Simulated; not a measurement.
The numbers below are computed, except where a source is named.
Problem. Neutral uranium, configuration [Rn] 5f4 7s2 (not the ground configuration). Level of theory: Dirac Kohn-Sham, LDA (Slater exchange, Perdew-Wang correlation), spin-unpolarised, spherical densities, point nucleus; open shells fill j = l - 1/2 first (a radial shooting solver on a logarithmic mesh with Libxc functionals). Some entries of the table are withheld. Estimate them.

orbital  occ.  eigenvalue (Ry)  <r^2> (bohr^2)  <r> (bohr)
1s1/2       2        -8507.149       0.0002616     0.01364
2s1/2       2        -1588.585        0.003856     0.05652
2p1/2       2        -1531.836        0.002658     0.04577
2p3/2       4        -1250.636        0.003823     0.05601
3s1/2       2        -400.6965         0.02496      0.1472
3p1/2       2              (1)         0.02242      0.1383
3p3/2       4              (2)         0.02855      0.1567
3d3/2       4        -269.3302         0.02142      0.1351
3d5/2       6        -256.1840         0.02305      0.1405
4s1/2       2        -101.7764          0.1158      0.3201
4p1/2       2        -90.18289          0.1156      0.3184
4p3/2       4        -73.27503          0.1433      0.3552
4d3/2       4        -54.80996          0.1427      0.3518
4d5/2       6        -51.70179          0.1515      0.3628
4f5/2       6        -27.41158             (3)      0.3522
4f7/2       8        -26.60191             (4)      0.3576
5s1/2       2        -22.38450          0.4984      0.6675
5p1/2       2        -17.88194          0.5424      0.6948
5p3/2       4        -13.86467          0.6745      0.7750
5d3/2       4         -7.29704          0.8618      0.8706
5d5/2       6         -6.70529          0.9200      0.8995
6s1/2       2              (5)           2.474       1.487
6p1/2       2         -2.03804           3.163       1.675
6p3/2       4         -1.41093           4.231       1.935
7s1/2       2         -0.29189           19.99       4.202
5f5/2       4         -0.07608           3.722       1.650
5f7/2       0         -0.02285           4.640       1.787

Solution. 
(1) 3p1/2 eigenvalue (Ry): -374.9248
(2) 3p3/2 eigenvalue (Ry): -310.1401
(3) 4f5/2 <r^2> (bohr^2): 0.1453
(4) 4f7/2 <r^2> (bohr^2): 0.1497
(5) 6s1/2 eigenvalue (Ry): -3.31404

The calculation behind this took 0.3 s on one thread (processor not recorded).
